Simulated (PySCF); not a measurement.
## Atomic charges against the basis set

Compound: CH7BClPSi.
Structure used (PBE0-D3(BJ)/def2-SVP), in Å, numbered top down from 1:
```xyz
12
CH7BClPSi angstrom
B     -1.2537   -0.7078   -0.6715
C     -0.6864   -2.1413   -0.6155
Si     1.0161   -2.0844    0.1931
P      2.4109   -0.8210   -1.0471
Cl     1.7915   -4.0112    0.1959
H     -1.8884   -0.2554    0.2542
H     -1.0115    0.0132   -1.6133
H     -0.4942   -2.5891   -1.6044
H     -1.2617   -2.8333    0.0218
H      0.9132   -1.6598    1.6174
H      3.4523   -0.8657   -0.0701
H      1.8564    0.3965   -0.5374
```

PBE0 throughout (PySCF), one geometry, spherical d and f functions. Geometry: PBE0-D3(BJ)/def2-SVP, one conformer, isolated molecule. Atoms taken as equivalent share a column and are averaged. The first 7 of 10 kinds of atom are listed.

Mulliken charges (e):

```csv
basis,functions,B1,C2,Si3,P4,Cl5,H6/H7,H8
STO-3G,44,+0.144,-0.402,+0.591,+0.172,-0.354,-0.048,+0.090
6-31G,71,+0.208,-0.845,+0.586,-0.066,-0.291,-0.017,+0.245
pcSseg-0,71,+0.246,-1.288,+0.759,-0.312,-0.355,+0.045,+0.313
6-31G*,96,+0.081,-0.691,+0.502,-0.165,-0.267,+0.006,+0.231
cc-pVDZ,117,-0.026,-0.174,+0.296,-0.104,-0.239,-0.003,+0.085
def2-SVP,117,+0.024,-0.322,+0.437,-0.102,-0.268,-0.002,+0.105
aug-cc-pVDZ,190,-1.276,+0.495,+0.209,-0.962,-0.482,+0.665,-0.280
"6-311+G(2d,p)",201,-0.001,-0.564,+0.410,-0.191,-0.211,+0.009,+0.200
def2-TZVP,215,-0.084,-0.306,+0.327,-0.228,-0.243,+0.025,+0.149
cc-pVTZ,260,-0.077,-0.272,+0.331,-0.130,-0.236,+0.028,+0.125
IGLO-III,272,+0.175,-0.620,+0.786,-0.026,-0.383,-0.036,+0.181
```

IAO charges (e):

```json
{"basis": "STO-3G", "functions": "44", "B1": "+0.068", "C2": "-0.624", "Si3": "+0.654", "P4": "+0.072", "Cl5": "-0.294", "H6/H7": "0.000", "H8": "+0.150"}
{"basis": "6-31G", "functions": "71", "B1": "+0.037", "C2": "-0.657", "Si3": "+0.650", "P4": "-0.110", "Cl5": "-0.289", "H6/H7": "+0.015", "H8": "+0.184"}
{"basis": "pcSseg-0", "functions": "71", "B1": "+0.029", "C2": "-0.661", "Si3": "+0.644", "P4": "-0.136", "Cl5": "-0.275", "H6/H7": "+0.015", "H8": "+0.185"}
{"basis": "6-31G*", "functions": "96", "B1": "+0.051", "C2": "-0.675", "Si3": "+0.776", "P4": "-0.087", "Cl5": "-0.316", "H6/H7": "+0.007", "H8": "+0.175"}
{"basis": "cc-pVDZ", "functions": "117", "B1": "+0.033", "C2": "-0.669", "Si3": "+0.782", "P4": "-0.100", "Cl5": "-0.316", "H6/H7": "+0.011", "H8": "+0.174"}
{"basis": "def2-SVP", "functions": "117", "B1": "+0.040", "C2": "-0.668", "Si3": "+0.789", "P4": "-0.096", "Cl5": "-0.308", "H6/H7": "+0.007", "H8": "+0.172"}
{"basis": "aug-cc-pVDZ", "functions": "190", "B1": "+0.034", "C2": "-0.677", "Si3": "+0.788", "P4": "-0.107", "Cl5": "-0.322", "H6/H7": "+0.011", "H8": "+0.176"}
{"basis": "6-311+G(2d,p)", "functions": "201", "B1": "+0.036", "C2": "-0.688", "Si3": "+0.807", "P4": "-0.095", "Cl5": "-0.324", "H6/H7": "+0.011", "H8": "+0.177"}
{"basis": "def2-TZVP", "functions": "215", "B1": "+0.036", "C2": "-0.692", "Si3": "+0.821", "P4": "-0.098", "Cl5": "-0.325", "H6/H7": "+0.010", "H8": "+0.177"}
{"basis": "cc-pVTZ", "functions": "260", "B1": "+0.035", "C2": "-0.689", "Si3": "+0.811", "P4": "-0.103", "Cl5": "-0.324", "H6/H7": "+0.011", "H8": "+0.178"}
{"basis": "IGLO-III", "functions": "272", "B1": "+0.035", "C2": "-0.691", "Si3": "+0.812", "P4": "-0.095", "Cl5": "-0.320", "H6/H7": "+0.011", "H8": "+0.178"}
```

Hirshfeld charges (e):

| basis | functions | B1 | C2 | Si3 | P4 | Cl5 | H6/H7 | H8 |
| --- | --- | --- | --- | --- | --- | --- | --- | --- |
| STO-3G | 44 | +0.145 | -0.144 | +0.444 | +0.096 | -0.294 | -0.074 | +0.024 |
| 6-31G | 71 | +0.137 | -0.201 | +0.306 | -0.013 | -0.165 | -0.056 | +0.055 |
| pcSseg-0 | 71 | +0.134 | -0.209 | +0.343 | -0.002 | -0.159 | -0.061 | +0.045 |
| 6-31G* | 96 | +0.137 | -0.201 | +0.298 | -0.019 | -0.153 | -0.058 | +0.058 |
| cc-pVDZ | 117 | +0.133 | -0.217 | +0.317 | -0.002 | -0.139 | -0.060 | +0.054 |
| def2-SVP | 117 | +0.132 | -0.222 | +0.319 | +0.002 | -0.129 | -0.061 | +0.053 |
| aug-cc-pVDZ | 190 | +0.133 | -0.237 | +0.319 | -0.002 | -0.131 | -0.056 | +0.053 |
| 6-311+G(2d,p) | 201 | +0.137 | -0.230 | +0.311 | +0.002 | -0.130 | -0.058 | +0.053 |
| def2-TZVP | 215 | +0.134 | -0.230 | +0.311 | -0.004 | -0.128 | -0.058 | +0.054 |
| cc-pVTZ | 260 | +0.134 | -0.228 | +0.314 | -0.004 | -0.132 | -0.058 | +0.054 |
| IGLO-III | 272 | +0.129 | -0.235 | +0.313 | +0.005 | -0.120 | -0.059 | +0.051 |

Q: Which scheme is steadiest as the basis changes?

A: Largest range over the bases for any column: Hirshfeld 0.17 e, IAO 0.21 e, Mulliken 1.78 e. Hirshfeld charges move least and Mulliken charges most, counted in e. Without the minimal STO-3G basis the ranges are Hirshfeld 0.04, IAO 0.18, Mulliken 1.78 e.

Q: How much do the charges still move between the two largest bases, cc-pVTZ and IGLO-III?

A: At most, over all atoms: Mulliken 0.455 e, IAO 0.008 e, Hirshfeld 0.011 e.

Q: What do the same runs give for the total energy, the frontier levels and the dipole moment?

A: 
| basis | energy (Eh) | HOMO (eV) | LUMO (eV) | μ (D) |
| --- | --- | --- | --- | --- |
| STO-3G | -1144.7999 | -5.13 | 1.29 | 2.18 |
| 6-31G | -1157.5960 | -7.82 | -1.78 | 2.21 |
| pcSseg-0 | -1156.3214 | -7.97 | -2.06 | 2.34 |
| 6-31G* | -1157.6997 | -7.79 | -1.63 | 1.41 |
| cc-pVDZ | -1157.7668 | -7.75 | -1.74 | 1.08 |
| def2-SVP | -1157.3719 | -7.76 | -1.75 | 1.02 |
| aug-cc-pVDZ | -1157.7769 | -7.82 | -1.87 | 1.04 |
| 6-311+G(2d,p) | -1157.8149 | -7.84 | -1.88 | 1.00 |
| def2-TZVP | -1157.8232 | -7.81 | -1.82 | 0.90 |
| cc-pVTZ | -1157.8346 | -7.81 | -1.81 | 0.94 |
| IGLO-III | -1157.8177 | -7.78 | -1.82 | 0.76 |

The dipole is fixed by the density alone, so its range of 1.58 D shows that the density itself changes with the basis, not only its division among atoms.

Cost: 11 timed runs behind this (inputs of 12 atoms) took 3.5 to 39 s of wall time each (median 12 s), on one thread of Arm Neoverse V1 or Arm Neoverse V2. For example: PBE0/STO-3G NMR shielding, 3.5 s; PBE0/6-31G NMR shielding, 7 s; PBE0/def2-SVP NMR shielding, 11 s; PBE0/6-311+G(2d,p) NMR shielding, 23 s; PBE0/def2-TZVP NMR shielding, 27 s; PBE0/cc-pVTZ NMR shielding, 39 s. This isn't a like-for-like benchmark. The hosts were shared, so the times are rough.
